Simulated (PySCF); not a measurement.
# Structure revision by computed shifts

A compound C6H13NO2Si gives the data below (simulated from a calculation) and was assigned the structure `C=CO[SiH2]CC(=O)N(C)C`.

$^{13}$C{$^{1}$H} NMR (computed): δ 175.3 (C), 159.2 (CH), 133.6 (CH), 30.0 (CH3), 27.0 (CH3), 24.8 (CH3).

$^{1}$H NMR (600 MHz, computed): δ 6.64 (m, 1H), 5.91 (m, 1H), 5.40 (d, 1H), 2.86 (s, 3H), 2.10 (s, 3H), 1.99 (d, 3H), -0.19 (br s, 1H).

- GFN2-xTB structure
- GIAO PBE0/pcSseg-1 shieldings
- run in PySCF 2.14
- non-relativistic, no solvent, single conformer, one averaged value for each set of equivalent atoms

δ = σ(ref) − σ, references computed at the same level: $^{1}$H (31.72 ppm), $^{13}$C (186.93 ppm) against TMS.

Question: Compare with the shifts computed for the proposed structure, pairing carbons in order of shift.

Answer: Atoms are numbered as in `[CH2:1]=[CH:2][O:3][SiH2:4][CH2:5][C:6](=[O:7])[N:8]([CH3:9])[CH3:10]`. Each H is labelled by its parent atom.

| atom | computed for proposal | given list | difference |
| --- | --- | --- | --- |
| C6 | 177.1 | 175.3 | +1.8 |
| C2 | 157.1 | 159.2 | -2.1 |
| C1 | 92.8 | 133.6 | -40.8 |
| C9 | 38.7 | 30.0 | +8.7 |
| C10 | 34.8 | 27.0 | +7.8 |
| C5 | 24.0 | 24.8 | -0.8 |

The rms difference is 17.4 ppm and the largest -40.8 ppm at C1 (β carbon of an enol-ether or enamine type C=C). The carbon types in order of shift don't match either: C, CH, CH2, CH3, CH3, CH2 for the proposal against C, CH, CH, CH3, CH3, CH3 in the data. The proposal doesn't fit.

Question: Which isomer fits?

Answer: SMILES C/C=C/[Si@@H](NC)OC(C)=O.

Carbon types of the structure: 1 × C, 2 × CH, 3 × CH3, leaving 2 H on heteroatoms. δC 175.3: carbonyl carbon. δC 159.2, 133.6: alkene CH; the olefinic region. δC 24.8: methyl carbon α to a carbonyl; α to the electron-withdrawing carbonyl group. δH 2.10: hydrogen on a methyl carbon α to a carbonyl; α to C=O.

Other isomers checked: CC(=O)N[SiH]1CCOCC1 (rms 44.4 ppm).

The shifts were computed for this structure.

The OH or NH signal is concentration- and solvent-dependent in practice; the value given is the gas-phase one. Shifts are as computed. Against solution values, carbons near 30 ppm lie about +3 ppm off and those near 130 ppm about +5 ppm. Of 1211 compounds with measured shifts, 218 miss one by over three times the rms of a fit or turn the order of signals round; such compounds aren't used in these exercises. No couplings were computed; multiplicities are counted from neighbouring protons, with m where these are inequivalent, close in shift, in a saturated or five-membered ring or joined by F or P, and br s for small geminal =CH2 splittings.

Cost: 3 timed runs behind this (PBE0/pcSseg-1 NMR shielding; inputs of 23 atoms) took 57 s to 2.1 min of wall time each, on one thread of Arm Neoverse N1 or Arm Neoverse V2. The hosts were shared, so the times are rough.
